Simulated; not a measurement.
Consider the substitution at a C–Se bond: `C[Se]BCl` + `N=CCl` → `C/N=C/Cl` + `ClB[SeH]`.

Computed with an electronic-structure code on PBE0-D4/def2-TZVP structures; ΔE is electronic, products minus reactants. CCSD(T)/CBS adds triple-zeta CCSD(T) − MP2 to the extrapolated MP2 energy (def2 sets, frozen cores). This one scheme is used for every species. Functionals use def2-TZVPP. HSE06 is defined as in plane-wave codes. For Se outer-core shells are correlated without core-valence functions, which leaves a few kJ/mol of doubt a bond. Scalar relativity is left out up to krypton. One conformer a species, not always the lowest.

`C[Se]BCl`:

Z-matrix (Å, degrees):
```
C
Se 1 1.951
H 1 1.088 2 108.7
H 1 1.088 2 109.0 3 120.2
H 1 1.088 2 108.7 3 -119.7
B 2 1.903 1 99.9 3 -120.1
Cl 6 1.746 2 119.7 1 -180.0
H 6 1.191 2 120.9 1 -0.0
```

`N=CCl`:

Cartesian coordinates in Å:
```
N 0.558 0.363 0.735
C -0.079 -0.081 -0.241
Cl 0.636 -0.153 -1.814
H -0.013 0.332 1.578
H -1.101 -0.462 -0.258
```

`C/N=C/Cl`:

```xyz
8

C    -0.345   -0.179    1.021
N     0.018   -0.671   -0.284
C     0.380    0.158   -1.137
Cl    0.836   -0.322   -2.733
H    -0.257    0.911    1.127
H    -1.374   -0.476    1.236
H     0.289   -0.661    1.769
H     0.454    1.240   -0.999
```

`ClB[SeH]`:

```xyz
5

Cl    0.059   -1.852   -1.143
B    -0.175   -0.287   -0.413
Se    0.822    0.160    1.161
H    -0.944    0.477   -0.899
H     0.238    1.502    1.294
```

```tsv
level	ΔE (kcal/mol)	difference from CCSD(T)/CBS
HSE06-D4	3.6	-0.8
BHLYP-D4	3.1	-1.3
B2PLYP	3.7	-0.7
PBE	3.6	-0.8
r2SCANh	3.6	-0.8
HSE06	3.4	-1.0
LC-ωPBE	3.0	-1.4
RPA@PBE/def2-TZVPP	4.3	-0.1
MP2/def2-TZVPP	4.8	0.4
SCS-MP2/def2-TZVPP	4.3	-0.1
CCSD(T)/CBS	4.4	0
```

(1) What do rigid-rotor, harmonic-oscillator terms from PBE0-D4/def2-TZVP frequencies (298.15 K, 1 bar) make of the CCSD(T)/CBS value? (An estimate is asked.)

Largest T1 diagnostic among the species: 0.012.

## Answers

(1) The calculation gave: ΔZPE = -1.1 kcal/mol, ΔH = +3.0 kcal/mol, ΔS = -11 J/(mol·K), ΔG = +3.8 kcal/mol.

In def2-TZVPP, CCSD(T) changes the Hartree–Fock value by +2.1 kcal/mol (the triples alone add +0.3 kcal/mol) and MP2 changes it by +2.7 kcal/mol. At CCSD(T), def2-SVP lies −4.4 kcal/mol from the extrapolated value and def2-TZVPP −0.1 kcal/mol. Leaving LDA and LC-ωPBE aside and taking each functional with its dispersion term where it has one, the values, not all of them listed here, spread over 1.5 kcal/mol, from CAM-B3LYP-D4 to revPBE-D4. LDA lies −1.9 kcal/mol from PBE without D4.

CCSD(T)/CBS has its own doubt, a few kJ/mol and more with outer-core shells, so smaller differences from it don't rank the levels.

Wall times of runs on species here (5 to 8 atoms): revPBE-D4/def2-TZVPP single point (4 runs), 0.95 to 2.4 s each; LC-wPBE/def2-TZVPP single point (3 runs), 1.2 to 2 s each; BHLYP-D4/def2-TZVPP single point (4 runs), 1.3 to 3.8 s each; B3LYP-D4/def2-TZVPP single point (4 runs), 1.6 to 4.5 s each; PBE0-D4/def2-TZVP relaxation (4 runs), 9.5 to 76 s each; PBE0-D4/def2-TZVP vibrational analysis (4 runs), 28 to 91 s each. They ran on 2 to 4 threads of AMD EPYC 7B13 or Arm Neoverse V1 (where recorded). Some hosts were shared with other jobs. The program was a development build.
